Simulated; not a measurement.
All-electron atom: Lv I in [Rn] 5f14 6d10 7s2 7p2 7d2 (a chosen configuration; the ground configuration is not known).

All-electron calculation, non-relativistic Kohn-Sham, BLYP, spin-polarised, spherical densities, point nucleus; open shells are filled with parallel spins first (spin-orbit coupling, left out, can overturn this in heavy ions); relativity is left out, which matters for an element this heavy. Program: a radial shooting solver on a logarithmic mesh with Libxc functionals.

Energy parts (hartree):
part                        energy
total                  -44493.0834
kinetic                 44487.4231
electron-nucleus      -105309.0338
Hartree                 16963.6870
exchange-correlation     -635.1598

Orbitals (lengths in bohr, moments of r in powers of bohr; <r^-3> diverges for s and p1/2; r(max) is where P^2 peaks):
orbital,occ.,eigenvalue (hartree),r(max),<r^-3>,<r^4>,<1/r>
1s up,1,-5974.709,0.008649,-,1.286e-07,115.4
1s down,1,-5974.708,0.008649,-,1.286e-07,115.4
2s up,1,-1087.065,0.04651,-,0.00001941,27.64
2s down,1,-1087.064,0.04651,-,0.00001941,27.64
2p up,3,-1059.636,0.03590,57970,0.00001187,27.70
2p down,3,-1059.635,0.03590,57970,0.00001187,27.70
3s up,1,-297.0862,0.1240,-,0.0005816,11.11
3s down,1,-297.0858,0.1240,-,0.0005816,11.11
3p up,3,-282.9664,0.1156,13770,0.0004932,11.09
3p down,3,-282.9658,0.1156,13770,0.0004932,11.09
3d up,5,-256.5445,0.08927,2566,0.0003005,11.06
3d down,5,-256.5439,0.08927,2566,0.0003005,11.06
4s up,1,-86.14343,0.2626,-,0.009562,5.261
4s down,1,-86.14268,0.2626,-,0.009562,5.261
4p up,3,-79.10676,0.2579,3964,0.009392,5.199
4p down,3,-79.10595,0.2579,3964,0.009392,5.199
4d up,5,-65.85449,0.2437,698.7,0.008732,5.081
4d down,5,-65.85366,0.2437,698.7,0.008732,5.081
4f up,7,-47.14031,0.1986,201.1,0.006791,4.913
4f down,7,-47.13954,0.1986,201.1,0.006791,4.913
5s up,1,-22.39466,0.5093,-,0.1293,2.630
5s down,1,-22.39319,0.5093,-,0.1293,2.630
5p up,3,-19.24639,0.5156,1153,0.1428,2.552
5p down,3,-19.24486,0.5156,1153,0.1428,2.552
5d up,5,-13.48557,0.5282,184.5,0.1791,2.387
5d down,5,-13.48386,0.5282,184.5,0.1791,2.387
5f up,7,-5.98433,0.5509,42.33,0.3012,2.086
5f down,7,-5.98216,0.5509,42.34,0.3011,2.087
6s up,1,-4.36322,1.002,-,2.180,1.237
6s down,1,-4.35858,1.002,-,2.176,1.237
6p up,3,-3.24452,1.053,252.5,2.918,1.151
6p down,3,-3.23974,1.053,252.6,2.905,1.151
6d up,5,-1.41288,1.200,30.04,6.702,0.9474
6d down,5,-1.40514,1.200,30.23,6.536,0.9504
7s up,1,-0.58485,2.241,-,71.23,0.4998
7s down,1,-0.54307,2.217,-,69.64,0.5060
7p up,2,-0.33500,2.562,30.02,143.7,0.4230
7p down,0,-0.28853,2.536,30.79,147.2,0.4252
7d up,2,-0.04441,3.993,1.397,2006,0.2410

The highest occupied level is 7d up at -1.208 eV. The configuration is held as typed, so some empty levels lie below it. Summed over all electrons, <r^2> = 145.2 bohr^2, which gives a Langevin (diamagnetic) susceptibility term of -115 x 10^-6 cm^3/mol. Virial ratio -V/T = 2.00013. The spin density at the nucleus is -1.773 e/bohr^3 (1s -0.076, 2s 0.004, 3s 0.010, 4s 0.003, 5s 0.025, 6s 0.044, 7s -1.784).

Time and hardware: the calculation behind this took 0.4 s on one thread of Arm Neoverse N1. The host was shared with other jobs.
